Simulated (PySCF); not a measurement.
Orbital gap (eV) of eight compounds of closed-shell metals: PBE beside HF, computed with PySCF for isolated molecules in the bases named; differences from unrounded values. The eight are the first of their class met in an unordered collection, after screening for sound electronic states; none was chosen by its value. Each molecule has one DFT geometry for both levels.

```json
[
 {"molecule": "Al(H)(OH)2(MeCN) (C2H6AlNO2), SMILES CC#N.[OH][AlH][OH] (of its parts, which are bonded in the computed structure), neutral, multiplicity 1", "basis": "def2-TZVP", "HF": "13.34", "PBE": "3.96", "difference": "-9.38"},
 {"molecule": "Ga(Cl)2(SeH) (Cl2GaHSe), SMILES [Cl][Ga]([Cl])[SeH]", "basis": "def2-TZVP", "HF": "12.09", "PBE": "4.17", "difference": "-7.92"},
 {"molecule": "Zn(NH2)(GeH3) (GeH5NZn), SMILES [GeH3][Zn][NH2]", "basis": "def2-TZVPD", "HF": "10.77", "PBE": "4.10", "difference": "-6.67"},
 {"molecule": "Al(F)(Et)(NH2) (C2H7AlFN), SMILES [CH2](C)[Al]([F])[NH2]", "basis": "def2-TZVP", "HF": "13.55", "PBE": "5.25", "difference": "-8.31"},
 {"molecule": "Be(Me)(NMe2) (C₃H₉BeN), SMILES C[N](C)[Be][CH3]", "basis": "def2-TZVP", "HF": "10.94", "PBE": "4.39", "difference": "-6.54"},
 {"molecule": "Al(GeH3)(OH)2 (AlGeH5O2), SMILES [OH][Al]([OH])[GeH3]", "basis": "def2-TZVP", "HF": "12.68", "PBE": "5.61", "difference": "-7.07"},
 {"molecule": "Zn(SeH)2 (H2Se2Zn), SMILES [SeH][Zn][SeH]", "basis": "def2-TZVPD", "HF": "10.73", "PBE": "3.97", "difference": "-6.76"},
 {"molecule": "Al(F)(Me)(vinyl) (C3H6AlF), SMILES C=[CH][Al]([CH3])[F]", "basis": "def2-TZVP", "HF": "12.38", "PBE": "4.62", "difference": "-7.76"}
]
```

PBE lies below HF in 8 and above it in 0 of the eight; the mean signed difference is -7.55 and the largest -9.38 eV.
